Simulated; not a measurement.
Reactions of BGaH₄O (`[BH2][GaH][OH]`).

Computed with an electronic-structure code on PBE0-D4/def2-TZVP structures; ΔE is electronic, products minus reactants. CCSD(T)/CBS is the MP2 limit (def2-TZVPP, def2-QZVPP) plus CCSD(T) − MP2 in def2-TZVPP, frozen cores. This one scheme is used for every species. DFT in def2-TZVPP. For As, Ga, Ge, Se outer-core shells are correlated without core-valence functions, which leaves a few kJ/mol of doubt a bond. Scalar relativity is left out up to krypton. Each species was taken in one conformer, which may not be the lowest.

```tsv
reaction	ωB97M-V (kcal/mol)	PBE-D4 (kcal/mol)	CCSD(T)/CBS(def2) (kcal/mol)
`[BH2][GaH][OH]` + H₂ → `[OH][GaH2]` + BH₃	-8.3	-4.8	-6.7
`[BH2][GaH][OH]` + H–F → `[OH][GaH][F]` + BH₃	-25.3	-21.5	-23.2
`[BH2][GaH][OH]` + `[AsH3]` → `B[AsH2]` + `[OH][GaH2]`	-9.5	-9.6	-9.4
`[BH2][GaH][OH]` + `C=[CH][GeH3]` → `[OH][GaH][GeH3]` + `BC=C`	-23.6	-24.6	-22.3
`[BH2][GaH][OH]` + H₂O → `[OH][GaH][OH]` + BH₃	-18.6	-15.3	-17.9
`[BH2][GaH][OH]` + `F[SiH2][O][GeH3]` → `BO[SiH2]F` + `[OH][GaH][GeH3]`	-37.4	-38.7	-36.4
`[BH2][GaH][OH]` + `O[SiH]([SiH3])Cl` → `BO[SiH]([SiH3])Cl` + `[OH][GaH2]`	-37.1	-34.5	-35.4
`[BH2][GaH][OH]` + `O=C[SeH]` → `B[Se]C=O` + `[OH][GaH2]`	-26.5	-26.2	-26.4
`[BH2][GaH][OH]` + `C[SiH](Cl)[GeH3]` → `[BH2][GaH][CH3]` + `O[SiH](Cl)[GeH3]`	-3.5	-2.4	-3.3
`[BH2][GaH][OH]` + `CCCCl` → `[BH2][GaH2]` + `CCC(O)Cl`	28.7	27.8	31.3
```

Largest T1 diagnostic: 0.016, for `B[Se]C=O`.

Wall times of runs on species here (2 to 12 atoms): PBE-D4/def2-TZVPP single point (25 runs), 0.1 to 4.1 s each; B97M-V/def2-TZVPP single point (23 runs), 0.15 to 18 s each; MP2/def2-QZVPP single point (18 runs), 5.5 to 34 s each; PBE0-D4/def2-TZVP vibrational analysis (23 runs), 0.15 s to 3.3 min each. They ran on 2 to 4 threads of various AMD EPYC and Arm Neoverse processors (where recorded). Some hosts were shared, and the program was a development build.
